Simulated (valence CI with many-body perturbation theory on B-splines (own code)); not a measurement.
Level structure of Ac⁵⁸⁺

Calculated by valence CI with perturbative core correlation (CI+MBPT): three valence electrons over a frozen Dirac-Fock core [Ar] 3d10, radial functions for each j: 11 s, 11 p, 9 d, 7 f, 5 g, 2 h, 1 i, with the one-electron correlation potential Σ1, the two-electron term Σ2, the three-electron term Σ3, Breit, model QED; selected CI, second order for the rest (own B-spline code, finite nucleus).

No measured spectrum was set against this ion. As an estimate, large intervals hold to a few tenths of a per cent, small ones and those within an open d or f shell to about a per cent.

Levels 1 to 45 of 72, with energies above the lowest level, (4s^2 4p1/2) J=1/2. "Leading %" is the weight of the configuration and term that name the level; weights of strongly mixed levels are sums over their largest components and can fall short. In the jj column 3d3/2^4 stands for four electrons in 3d with j = 3/2. Lifetimes count E1, E2, E3, M1 and M2 decay at the calculated energies, and are blank where another channel may lead or the interval is too uncertain; long ones can be off by a factor of two.

| No. | Configuration | Term | J | E (Ry) | Leading % | g | Second component | Lifetime | Leading jj |
| --- | --- | --- | --- | --- | --- | --- | --- | --- | --- |
| 1 | 4s2 4p | 2P° | 1/2 | 0.000 | 100 | 0.654 |  |  | 4s^2 4p1/2 (100 %) |
| 2 | 4s 4p2 | 4P | 1/2 | 10.168 | 51 | 2.092 | 31 % 4s 4p2 2S | 16.1 ps | 4s 4p1/2^2 (99 %) |
| 3 | 4s2 4p | 2P° | 3/2 | 19.405 | 99 | 1.326 |  | 4.79 ns | 4s^2 4p3/2 (99 %) |
| 4 | 4s 4p2 | 4P | 3/2 | 28.218 | 89 | 1.635 | 8 % 4s 4p2 2D | 38.2 ps | 4s 4p1/2 4p3/2 (100 %) |
| 5 | 4s 4p2 | 2D | 5/2 | 29.055 | 62 | 1.339 | 37 % 4s 4p2 4P | 37.4 ps | 4s 4p1/2 4p3/2 (99 %) |
| 6 | 4s 4p2 | 2D | 3/2 | 30.178 | 58 | 1.001 | 35 % 4s 4p2 2P | 548 fs | 4s 4p1/2 4p3/2 (95 %) |
| 7 | 4s 4p2 | 2P | 1/2 | 30.356 | 69 | 1.277 | 30 % 4s 4p2 4P | 311 fs | 4s 4p1/2 4p3/2 (99 %) |
| 8 | 4s2 4d | 2D | 3/2 | 35.335 | 95 | 0.804 |  | 213 fs | 4s^2 4d3/2 (95 %) |
| 9 | 4s2 4d | 2D | 5/2 | 39.190 | 98 | 1.199 |  | 1.39 ps | 4s^2 4d5/2 (98 %) |
| 10 | 4p3 | 2P° | 3/2 | 40.288 | 46 | 1.316 | 26 % 4p3 2D° | 726 fs | 4p1/2^2 4p3/2 (94 %) |
| 11 | 4s 4p 4d | 4F° | 3/2 | 43.362 | 77 | 0.508 | 17 % 4s 4p 4d 2D° | 6.08 ps | 4s 4p1/2 4d3/2 (99 %) |
| 12 | 4s 4p 4d | 4F° | 5/2 | 44.140 | 42 | 1.023 | 31 % 4s 4p 4d 2F° | 14.0 ps | 4s 4p1/2 4d3/2 (98 %) |
| 13 | 4s 4p 4d | 4D° | 1/2 | 45.382 | 56 | 0.413 | 38 % 4s 4p 4d 2P° | 219 fs | 4s 4p1/2 4d3/2 (99 %) |
| 14 | 4s 4p 4d | 4D° | 3/2 | 45.588 | 32 | 1.264 | 25 % 4s 4p 4d 2P° | 192 fs | 4s 4p1/2 4d3/2 (94 %) |
| 15 | 4s 4p2 | 4P | 5/2 | 48.135 | 61 | 1.439 | 38 % 4s 4p2 2D | 1.12 ps | 4s 4p3/2^2 (99 %) |
| 16 | 4s 4p 4d | 4P° | 5/2 | 48.155 | 39 | 1.361 | 31 % 4s 4p 4d 4D° | 1.39 ps | 4s 4p1/2 4d5/2 (99 %) |
| 17 | 4s 4p 4d | 4F° | 7/2 | 48.764 | 40 | 1.238 | 36 % 4s 4p 4d 2F° | 1.72 ps | 4s 4p1/2 4d5/2 (98 %) |
| 18 | 4s 4p 4d | 2F° | 5/2 | 49.335 | 52 | 1.033 | 21 % 4s 4p 4d 2D° | 1.55 ps | 4s 4p1/2 4d5/2 (98 %) |
| 19 | 4s 4p 4d | 2P° | 3/2 | 49.497 | 38 | 1.110 | 35 % 4s 4p 4d 2D° | 933 fs | 4s 4p1/2 4d5/2 (94 %) |
| 20 | 4s 4p2 | 2S | 1/2 | 49.730 | 68 | 1.940 | 19 % 4s 4p2 4P | 441 fs | 4s 4p3/2^2 (99 %) |
| 21 | 4s 4p2 | 2P | 3/2 | 50.039 | 60 | 1.195 | 31 % 4s 4p2 2D | 213 fs | 4s 4p3/2^2 (99 %) |
| 22 | 4p2 4d | 2D | 3/2 | 55.105 | 41 | 0.780 | 34 % 4p2 4d 4F | 4.25 ps | 4p1/2^2 4d3/2 (99 %) |
| 23 | 4s2 4f | 2F° | 5/2 | 55.517 | 98 | 0.851 |  | 2.20 ps | 4s^2 4f5/2 (98 %) |
| 24 | 4s2 4f | 2F° | 7/2 | 56.780 | 98 | 1.139 |  | 2.78 ps | 4s^2 4f7/2 (98 %) |
| 25 | 4p3 | 4S° | 3/2 | 59.338 | 53 | 1.440 | 44 % 4p3 2D° | 232 fs | 4p1/2 4p3/2^2 (97 %) |
| 26 | 4p3 | 2D° | 5/2 | 59.456 | 91 | 1.179 |  | 342 fs | 4p1/2 4p3/2^2 (91 %) |
| 27 | 4p2 4d | 2D | 5/2 | 59.735 | 34 | 1.191 | 19 % 4p2 4d 4D | 1.44 ps | 4p1/2^2 4d5/2 (97 %) |
| 28 | 4p3 | 2P° | 1/2 | 60.200 | 94 | 0.657 | 5 % 4s 4p 4d 2P° | 300 fs | 4p1/2 4p3/2^2 (94 %) |
| 29 | 4s 4p 4d | 4D° | 3/2 | 63.577 | 44 | 1.293 | 36 % 4s 4p 4d 4P° | 276 fs | 4s 4p3/2 4d3/2 (99 %) |
| 30 | 4s 4p 4d | 4P° | 1/2 | 63.590 | 84 | 2.253 | 14 % 4s 4p 4d 4D° | 306 fs | 4s 4p3/2 4d3/2 (99 %) |
| 31 | 4s 4p 4d | 4D° | 5/2 | 63.608 | 47 | 1.239 | 22 % 4s 4p 4d 4F° | 242 fs | 4s 4p3/2 4d3/2 (95 %) |
| 32 | 4s 4p 4d | 4F° | 7/2 | 63.988 | 42 | 1.233 | 37 % 4s 4p 4d 2F° | 302 fs | 4s 4p3/2 4d3/2 (94 %) |
| 33 | 4s 4p 4f | 4G | 5/2 | 64.439 | 65 | 0.712 | 13 % 4s 4p 4f 4F | 1.67 ps | 4s 4p1/2 4f5/2 (99 %) |
| 34 | 4s 4p 4f | 4G | 7/2 | 65.056 | 42 | 1.000 | 25 % 4s 4p 4f 2G | 1.99 ps | 4s 4p1/2 4f5/2 (96 %) |
| 35 | 4s 4p 4d | 2D° | 3/2 | 65.102 | 62 | 0.979 | 20 % 4s 4p 4d 4P° | 163 fs | 4s 4p3/2 4d3/2 (92 %) |
| 36 | 4s 4p 4f | 2D | 5/2 | 65.488 | 27 | 1.057 | 23 % 4s 4p 4f 2F | 1.77 ps | 4s 4p1/2 4f5/2 (96 %) |
| 37 | 4s 4p 4f | 4F | 3/2 | 65.547 | 50 | 0.641 | 37 % 4s 4p 4f 2D | 1.49 ps | 4s 4p1/2 4f5/2 (98 %) |
| 38 | 4s 4p 4d | 2F° | 5/2 | 65.712 | 65 | 0.951 | 17 % 4s 4p 4d 2D° | 135 fs | 4s 4p3/2 4d3/2 (95 %) |
| 39 | 4s 4p 4d | 2P° | 1/2 | 65.729 | 70 | 0.583 | 23 % 4s 4p 4d 4D° | 138 fs | 4s 4p3/2 4d3/2 (95 %) |
| 40 | 4s 4p 4f | 4D | 7/2 | 65.822 | 37 | 1.217 | 26 % 4s 4p 4f 4F | 2.94 ps | 4s 4p1/2 4f7/2 (98 %) |
| 41 | 4s 4p 4f | 2G | 9/2 | 66.481 | 38 | 1.186 | 34 % 4s 4p 4f 4G | 3.21 ps | 4s 4p1/2 4f7/2 (99 %) |
| 42 | 4s 4p 4d | 4F° | 9/2 | 66.562 | 100 | 1.326 |  | 11.4 ns | 4s 4p3/2 4d5/2 (100 %) |
| 43 | 4s 4p 4f | 2G | 7/2 | 66.709 | 44 | 1.061 | 25 % 4s 4p 4f 2F | 2.67 ps | 4s 4p1/2 4f7/2 (98 %) |
| 44 | 4s 4p 4f | 2D | 5/2 | 66.838 | 40 | 1.058 | 32 % 4s 4p 4f 2F | 2.04 ps | 4s 4p1/2 4f7/2 (94 %) |
| 45 | 4s 4p 4d | 2D° | 5/2 | 67.651 | 45 | 1.352 | 39 % 4s 4p 4d 4P° | 883 fs | 4s 4p3/2 4d5/2 (99 %) |

The ionisation energy to 4s2 1S_0 of the next ion comes out as 3893.8 eV (NIST: 3893 ± 6 eV (theoretical)). All 72 levels together are meant to be complete up to 80.823 Ry.

Run time: the run behind this took 81 s (wall time) on one thread of Intel Xeon 6975P-C (Granite Rapids). The host was shared with other jobs.
